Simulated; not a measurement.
Reactions of `CCC(C)C(C)=O`.

Program: an electronic-structure code. Geometries: PBE0-D4/def2-TZVP. ΔE: electronic, gas phase. CBS: MP2 limit from def2 TZ/QZ plus the TZ coupled-cluster correction, frozen cores. This one scheme is used for every species, atoms too. For atomizations the MP2-based limit and the directly extrapolated one differ by several kJ/mol either way, and by 10 to 25 for some Ge, Se and Sn compounds, so smaller differences from it don't rank the levels. Functionals use def2-TZVPP. No spin–orbit coupling; open shells (•) take unrestricted orbitals. Spin–orbit coupling would lower the free atoms: a little for C, O. def2 core potentials past Kr. For Br, Ge, Mo outer-core shells are correlated without core-valence functions, so the limit isn't a true one: a few kJ/mol of doubt a bond, and 10 to 20 or more in all where bonds break to atoms. Scalar relativity is left out up to krypton. One conformer a species, not always the lowest. Close contacts that the SMILES don't draw, and that count in the energies: Ge···O 2.15 Å in `CC(=O)[O][Ge]([F])([F])[F]`.

```tsv
reaction	ωB97X-V (eV)
`CCC(C)C(C)=O` + H₂O → `CCC(C)C(=O)O` + CH₄	-0.61
`CCC(C)C(C)=O` → 6 C• + 12 H• + O•	80.90
`CCC(C)C(C)=O` → `C[C]=O`• + `C[CH]CC`•	3.70
`CCC(C)C(C)=O` → `CCC(=O)C(C)C`	0.01
`CCC(C)C(C)=O` + `NBBr` → `CNBBr` + `CCCC(C)=O`	0.36
`CCC(C)C(C)=O` + `[O]=[Mo](=[O])([OH])[F]` → `C[O][Mo](=[O])(=[O])[F]` + `CC(=O)C(C)C`	0.46
`CCC(C)C(C)=O` + `[OH][Ge]([F])([F])[F]` → `CC(=O)[O][Ge]([F])([F])[F]` + `CCCC`	-0.41
```

Problem. Give the CCSD(T)/CBS values in the same order. (Estimate.)

Solution. Computed: -0.47, 80.74, 3.78, 0.01, 0.39, 0.49, -0.29 eV.

Largest T1 diagnostic: 0.025, for `[O]=[Mo](=[O])([OH])[F]`.

Wall-clock times of runs on species here (3 to 19 atoms): PBE0-D4/def2-TZVPP single point (16 runs), 0.2 to 7.5 s each on 2 to 4 threads, plus one NVIDIA H100 GPU for 6 of the runs; PBE0-D4/def2-TZVP vibrational analysis (11 runs), 0.8 s to 3.1 min each on 2 to 4 threads, plus one NVIDIA H100 GPU for one of the runs. They ran on various AMD EPYC and Arm Neoverse processors (where recorded). Some hosts and some GPUs were shared, and the program was a development build.
